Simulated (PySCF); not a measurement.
These 3 structures share the formula C5H5F3. Level of theory: PySCF 2.14.0, PBE0-D3(BJ)/def2-SVP geometry optimisation, gas phase. One conformer each; no zero-point energy, no entropy. No frequencies were run at this level. Point groups hold within 0.08 Å.

Problem. Order them by energy at this level, lowest first, and give relative energies in kcal/mol.
A. `FC(F)(F)[C@]12C[C@H]1C2`
B. `[F:1][C:2]([F:3])=[C:4]([F:5])[CH:6]1[CH2:7][CH2:8]1` with C2–C4–C6–C7 148°
C. `CC#CCC(F)(F)F`

Solution. C (0.0), A (3.6), B (13.8).

As drawn, the lowest has a C≡C bond, which the highest lacks; the highest has a three-membered ring and a C=C bond outside aromatic rings, which the lowest lacks.

```
                 SMILES      E (Eh)  E rel (kcal/mol)  dipole (D)  point group       A, B, C (MHz)
          CC#CCC(F)(F)F  -492.14987               0.0        2.33            –  4846, 969.8, 951.9
FC(F)(F)[C@]12C[C@H]1C2  -492.14412               3.6        1.99           Cs    3518, 1789, 1614
        FC(F)=C(F)C1CC1  -492.12788              13.8        1.87      near Cs    4032, 1336, 1089
```

Problem. How do the relative energies change in single points at CAM-B3LYP/def2-SVPD (no added dispersion term) on the same geometries?

Solution. 
| SMILES | PBE0-D3(BJ)/def2-SVP (kcal/mol) | CAM-B3LYP/def2-SVPD (kcal/mol) | shift |
| --- | --- | --- | --- |
| CC#CCC(F)(F)F | 0.0 | 0.0 | 0.0 |
| FC(F)(F)[C@]12C[C@H]1C2 | 3.6 | 10.6 | +7.0 |
| FC(F)=C(F)C1CC1 | 13.8 | 15.9 | +2.1 |

Each column counts from its own lowest isomer. The order is unchanged; the largest shift is 7.0 kcal/mol.

Wall-clock times with 13 atoms in the input: PBE0-D3(BJ)/def2-SVP geometry optimisation (3 runs), 37 s to 2.7 min each; TDDFT CAM-B3LYP/def2-SVPD (3 runs), 85 to 95 s each. They ran on one thread (processor not recorded). The times give a sense of scale, and aren't a controlled comparison.
